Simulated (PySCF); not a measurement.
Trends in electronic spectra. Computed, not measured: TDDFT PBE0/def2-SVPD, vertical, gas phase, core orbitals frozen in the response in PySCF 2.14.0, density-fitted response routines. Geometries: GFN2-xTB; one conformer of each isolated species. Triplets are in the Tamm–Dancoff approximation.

Question: Rank by computed HOMO–LUMO gap, highest first.
A. `[SiH3]CC(OC)OC`
B. `c1nnc(C2CC2)s1`
C. `C[C@@H]1CC(F)=CS1(=O)=O`
D. `NP(C(F)(F)F)C(F)(F)F`
E. `CC(C)[SiH3]`

Answer: E (8.59 eV), A (8.28 eV), D (8.06 eV), C (7.43 eV), B (6.31 eV).

| SMILES | gap (eV) | α (au) | LUMO (eV) | f (S1) | T1 (eV) | S1 mainly |
| --- | --- | --- | --- | --- | --- | --- |
| CC(C)[SiH3] | 8.59 | 66.0 | 0.49 | 0.001 | 7.01 | H→L (99%) |
| COC(C[SiH3])OC | 8.28 | 86.1 | 0.54 | 0.006 | 7.09 | H→L (96%) |
| NP(C(F)(F)F)C(F)(F)F | 8.06 | 62.7 | -0.55 | 0.004 | 5.51 | H→L (70%) |
| C[C@@H]1CC(F)=CS1(=O)=O | 7.43 | 81.1 | -0.78 | 0.006 | 4.48 | H-1→L (87%) |
| c1nnc(C2CC2)s1 | 6.31 | 85.6 | -1.14 | 0.000 | 4.01 | H→L (99%) |

H and L stand for HOMO and LUMO.

Run times: 5 timed runs behind this (TDDFT PBE0/def2-SVPD; inputs of 12 to 19 atoms) needed 24 to 60 s of wall time each (median 51 s), on one thread of Arm Neoverse V1 or Arm Neoverse V2 (where recorded). Some hosts were shared, so the times are rough.
